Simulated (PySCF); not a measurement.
A series of related compounds: Cu(IH)(SeMe) (SMILES C[Se][Cu]<-[c-]1[nH]cc[nH+]1); Cu(IH)(CN), C4H4CuN3; Cu(IH)(SH) (SMILES [SH][Cu]<-[c-]1[nH]cc[nH+]1); Cu(IH)(OH) (SMILES [OH][Cu]<-[c-]1[nH]cc[nH+]1); `[Cl][Cu]<-[c-]1[nH]cc[nH+]1`, C3H4ClCuN2.

All values are calculated (PySCF): B3LYP/pcSseg-1 (pcSseg-2 on Cu) with gauge-including orbitals, PBE0-D3(BJ)/def2-SVP structure. Isolated molecule, no relativistic terms, one averaged value for each set of equivalent atoms, a single conformation.

Problem. How does the 63Cu shielding change along the series?

Solution. 
```
    compound             change  σ (ppm)  HOMO–LUMO gap (eV)
Cu(IH)(SeMe)  anion: Cl to SeMe      952                3.45
  Cu(IH)(CN)    anion: Cl to CN     1053                5.47
  Cu(IH)(SH)    anion: Cl to SH      867                4.06
  Cu(IH)(OH)    anion: Cl to OH      512                4.56
    Cu(IH)Cl               base      882                5.17
```

Relativistic effects, spin–orbit coupling among them, are left out; they matter for Se and for the light atoms bonded to it.

Cost: 5 timed runs behind this (B3LYP/pcSseg-1 Cu:pcSseg-2 NMR shielding; inputs of 11 to 15 atoms) took 28 s to 1.8 min of wall time each (median 75 s), on one thread of various Arm Neoverse and Intel Xeon processors. The hosts were shared with other jobs, which can slow a run.
